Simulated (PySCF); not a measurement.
**Computed vibrations of Nd(CN)3**

Nd(CN)3 (singlet in the valence; each metal's 4f electrons, 3 of them, lie in its core potential, out of spins and levels). PySCF 2.14.0, RKS PBE0, Nd lcecp-1-SVP with ECP49, C def2-SVP, N def2-SVP; non-relativistic Hamiltonian with scalar-relativistic core potentials where named; density fitting; no spin-orbit coupling. Central differences of gradients.

```xyz
7

Nd    0.0000    0.0000    0.0000
C     2.4092    0.0000    0.0000
N     3.5761    0.0001    0.0000
C    -1.2046    2.0864    0.0000
N    -1.7881    3.0970    0.0000
C    -1.2046   -2.0864    0.0000
N    -1.7880   -3.0970    0.0000
```

Run from Python with OMP_NUM_THREADS=2. Where DIIS fails, smearing, a level shift and second-order steps follow.
It took 46 s on 2 threads of Arm Neoverse V1, on a shared host.

What are the harmonic wavenumbers and infrared intensities?

Modes are labelled in D3h; negative numbers are unstable modes, those under 60 cm⁻¹ near the noise; a finer grid moves soft modes by up to 10 cm⁻¹.
| cm⁻¹ | km/mol | symmetry |
| --- | --- | --- |
| -34 | – | a2'' |
| 48 | 9.2 | e' |
| 48 | 9.2 | e' |
| 101 | 4.5 | a2'' |
| 123 | 0.0 | e'' |
| 123 | 0.0 | e'' |
| 140 | 0.0 | a2' |
| 224 | 0.0 | e' |
| 224 | 0.0 | e' |
| 336 | 0.0 | a1' |
| 364 | 153.0 | e' |
| 364 | 153.0 | e' |
| 2278 | 133.8 | e' |
| 2278 | 133.8 | e' |
| 2281 | 0.0 | a1' |

Is this a minimum?

Probably not: 1 unstable, though so soft as to be near the noise; the lowest moves the atoms so:
```
Nd   0.00  0.00 -0.22
C    0.00  0.00  0.39
N    0.00  0.00  0.41
C    0.00  0.00  0.39
N    0.00  0.00  0.41
C    0.00  0.00  0.39
N    0.00  0.00  0.41
```

An lcecp potential fixes the number of 4f electrons, so in runs with it no electron can move into or out of that shell.
